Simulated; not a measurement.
Stretching the As1–As2 bond in As2 (multiplicity 1 held). Energies count from the point at 2.104 Å.


R- and RO- levels are restricted; in cc, def2 and unpolarised 6-31G sets they are followed outwards from rest. Active spaces are followed from rest. Curves can end on different states.

Frozen-core correlation. Filled d and f shells under p-block atoms count as core.

Run with Gaussian orbitals. Values without a source in brackets are computed.

R-PBE/cc-pVTZ gives 736.6 kJ/mol for the energy at R = 8.417 Å.

Task: How do the other levels lie against it? Give each less PBE: R-r2SCAN/cc-pVTZ, R-wB97X-V/cc-pVTZ, R-CCSD(T)/cc-pVTZ, SC-NEVPT2 on CASSCF(10,8)/cc-pVTZ, FIC-MRCISD+Q on CASSCF(10,8)/cc-pVTZ.

Result: R-r2SCAN/cc-pVTZ 75.0; R-wB97X-V/cc-pVTZ 633.9; R-CCSD(T)/cc-pVTZ -1286.6; SC-NEVPT2 on CASSCF(10,8)/cc-pVTZ -405.1; FIC-MRCISD+Q on CASSCF(10,8)/cc-pVTZ -397.1 kJ/mol. 2 of 5 lie above PBE; the widest gap is to R-CCSD(T)/cc-pVTZ. Here the restricted CCSD(T) curve has turned over and fallen below its value at 2.104 Å, which is a failure of the method on a broken bond and not the bond's true energy.

Doubts at one or more of the structures used: a restricted determinant that unrestricted orbitals would lower (R-PBE/cc-pVTZ, R-r2SCAN/cc-pVTZ, R-wB97X-V/cc-pVTZ, R-CCSD(T)/cc-pVTZ); other coupled-cluster roots lie near (R-CCSD(T)/cc-pVTZ); T1 above 0.05 (R-CCSD(T)/cc-pVTZ).
